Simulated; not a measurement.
Species: V V. Configuration: [Ne] 3s1.75 3p6 3d1 4s0.25 (fractional occupations, a model configuration).

All-electron calculation, scalar-relativistic Kohn-Sham, LDA (Slater exchange, Perdew-Wang correlation), spin-polarised, spherical densities, finite nucleus; open shells are filled with parallel spins first; Fermi nuclear charge, rms radius 3.6002 fm. Program: a radial shooting solver on a logarithmic mesh with Libxc functionals.

Energy parts (eV):
total: -25652.447
kinetic: 25880.299
electron-nucleus: -60020.523
Hartree: 9615.631
exchange-correlation: -1127.853

Orbitals (lengths in bohr, moments of r in powers of bohr; r(90%) holds 90 % of the orbital's charge):
orbital,occ.,eigenvalue (eV),<r^4>,r(90%)
1s up,1,-5410.584,0.00009134,0.119
1s down,1,-5410.410,0.00009134,0.119
2s up,1,-661.8224,0.02237,0.480
2s down,1,-661.1150,0.02230,0.480
2p up,3,-563.4292,0.01769,0.451
2p down,3,-562.8450,0.01761,0.451
3s up,1,-126.0494,1.481,1.37
3s down,0.75,-124.3466,1.493,1.37
3p up,3,-99.4202,1.938,1.46
3p down,3,-97.7594,1.959,1.47
3d up,1,-58.3481,3.691,1.72
3d down,0,-56.7368,3.797,1.73
4s up,0.25,-40.5068,48.10,3.25
4s down,0,-39.4408,50.03,3.29
4p up,0,-33.4850,72.25,3.61
4p down,0,-32.5148,76.42,3.66
5s up,0,-19.4020,615.1,6.11
5s down,0,-19.0981,648.1,6.19

The highest occupied level is 4s up at -40.507 eV. The configuration is held as typed, so some empty levels lie below it. The electron density at the nucleus is 9874 e/bohr^3 (large components only).

The calculation behind this needed 0.12 s of wall time on one thread (processor not recorded).
